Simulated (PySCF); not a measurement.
A survey of ¹⁵N NMR shifts

Theoretical values (PySCF 2.14): NMR shieldings at PBE0/pcSseg-1/GIAO, geometry from GFN2-xTB. Fast rotation and ring inversion assumed for equivalent nuclei, non-relativistic, gas phase, one conformer.

Shieldings were converted by a linear fit to measured shifts: ¹⁵N: δ = -148.07 − 0.921σ (rms 6.3 ppm, 71 shifts vs CH3NO2, solution or neat liquid). A few per cent of atoms miss by over 2 rms, more outside the fitted compound classes.

Give the ¹⁵N shifts of `C=CCN1C[C@@H](C)C=N1`, `C=C[C@H]1CN(C)N=C1C`, `CNC(=O)/C=C\Cl`, `NCC(CN)N[SiH2]P`, `CC[C@H](C)n1cccn1`, `N[SiH2][SiH2]/C([SiH3])=C\F`, `CC(C)NN([SiH3])C(C)C`, `CCN[SiH2][C@@H](C)N(C)C`, `CCn1nc(C)cc1C`.

Answers


| compound | environment | δ (ppm) |
| --- | --- | --- |
| [CH2:1]=[CH:2][CH2:3][N:4]1[CH2:5][C@@H:6]([CH3:7])[CH:8]=[N:9]1 | N9: imine nitrogen | -33.1 |
| [CH2:1]=[CH:2][CH2:3][N:4]1[CH2:5][C@@H:6]([CH3:7])[CH:8]=[N:9]1 | N4: nitrogen bonded to O or N | -256.0 |
| [CH2:1]=[CH:2][C@H:3]1[CH2:4][N:5]([CH3:6])[N:7]=[C:8]1[CH3:9] | N7: imine nitrogen | -40.1 |
| [CH2:1]=[CH:2][C@H:3]1[CH2:4][N:5]([CH3:6])[N:7]=[C:8]1[CH3:9] | N5: nitrogen bonded to O or N | -265.8 |
| CNC(=O)/C=C\Cl | amide-type nitrogen | -280.5 |
| [NH2:1][CH2:2][CH:3]([CH2:4][NH2:5])[NH:6][SiH2:7][PH2:8] | N1/5: amine nitrogen (×2) | -359.8 |
| [NH2:1][CH2:2][CH:3]([CH2:4][NH2:5])[NH:6][SiH2:7][PH2:8] | N6: nitrogen bonded to C, Si, H | -367.5 |
| [CH3:1][CH2:2][C@H:3]([CH3:4])[n:5]1[cH:6][cH:7][cH:8][n:9]1 | N9: pyridine-type nitrogen of an azole | -86.5 |
| [CH3:1][CH2:2][C@H:3]([CH3:4])[n:5]1[cH:6][cH:7][cH:8][n:9]1 | N5: pyrrole-type ring nitrogen | -168.6 |
| N[SiH2][SiH2]/C([SiH3])=C\F | nitrogen bonded to Si, 2 H | -398.0 |
| [CH3:1][CH:2]([CH3:3])[NH:4][N:5]([SiH3:6])[CH:7]([CH3:8])[CH3:9] | N4: nitrogen bonded to O or N | -296.0 |
| [CH3:1][CH:2]([CH3:3])[NH:4][N:5]([SiH3:6])[CH:7]([CH3:8])[CH3:9] | N5: nitrogen bonded to O or N | -315.3 |
| [CH3:1][CH2:2][NH:3][SiH2:4][C@@H:5]([CH3:6])[N:7]([CH3:8])[CH3:9] | N7: amine nitrogen | -364.9 |
| [CH3:1][CH2:2][NH:3][SiH2:4][C@@H:5]([CH3:6])[N:7]([CH3:8])[CH3:9] | N3: nitrogen bonded to C, Si, H | -367.0 |
| [CH3:1][CH2:2][n:3]1[n:4][c:5]([CH3:6])[cH:7][c:8]1[CH3:9] | N4: pyridine-type nitrogen of an azole | -80.7 |
| [CH3:1][CH2:2][n:3]1[n:4][c:5]([CH3:6])[cH:7][c:8]1[CH3:9] | N3: pyrrole-type ring nitrogen | -181.0 |

Timing: 9 timed runs behind this (PBE0/pcSseg-1 NMR shielding; inputs of 13 to 27 atoms) needed 30 s to 3.6 min of wall time each (median 53 s), on one thread of various Arm Neoverse and Intel Xeon processors (where recorded). Some hosts were shared with other jobs, which can slow a run.
